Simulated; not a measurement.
All-electron atom: neutral dubnium in [Rn] 5f14 6d3 7s2 (the NIST ground configuration).

Method: scalar-relativistic Kohn-Sham, PBE, spin-unpolarised, spherical densities, point nucleus; computed with a radial shooting solver on a logarithmic mesh with Libxc functionals.

Energy parts (eV):
part                       energy
total                 -1075383.71
kinetic                1366803.63
electron-nucleus      -2816371.17
Hartree                 390626.98
exchange-correlation    -16443.15

Orbitals (lengths in bohr, moments of r in powers of bohr; <r^-3> diverges for s and p1/2; r(max) is where P^2 peaks):
orbital,occ.,eigenvalue (eV),<r^-3>,<r^4>,r(max)
1s,2,-162377.0,-,9.180e-08,0.006166
2s,2,-32047.03,-,0.00001169,0.03864
2p,6,-24998.79,85550,0.00001276,0.03476
3s,2,-8420.365,-,0.0004134,0.1108
3p,6,-6522.779,21900,0.0005657,0.1176
3d,10,-5232.413,2102,0.0004479,0.09690
4s,2,-2309.122,-,0.007868,0.2457
4p,6,-1694.501,6164,0.01204,0.2703
4d,10,-1202.674,552.5,0.01469,0.2728
4f,14,-721.7425,128.8,0.01414,0.2316
5s,2,-553.6157,-,0.1216,0.4951
5p,6,-353.8897,1660,0.2153,0.5605
5d,10,-181.1357,127.2,0.3972,0.6210
6s,2,-84.3632,-,2.681,1.019
6p,6,-36.8512,265.5,7.667,1.249
5f,14,-23.4245,18.00,1.819,0.7218
7s,2,-6.4172,-,194.4,2.631
6d,3,-2.9045,7.215,140.9,1.833

The highest occupied level is 6d at -2.905 eV. Summed over all electrons, <r^2> = 87.44 bohr^2, which gives a Langevin (diamagnetic) susceptibility term of -69.3 x 10^-6 cm^3/mol. The density falls to 0.001 e/bohr^3 at r = 4.90 bohr. For comparison, the ionisation energy in NIST's Atomic Spectra Database is 6.8 eV (theoretical). In exact Kohn-Sham theory the highest level is minus the ionisation energy, but local and semilocal functionals leave it too shallow, through self-interaction and a potential that decays too fast; potentials with the right tail come closer.

Beside tabulated values, note that spin-unpolarised runs miss the spin-polarisation part of the exchange energy of open shells, and scalar-relativistic runs lack spin-orbit coupling.

The run behind this needed 0.23 s of wall time on one thread (processor not recorded).
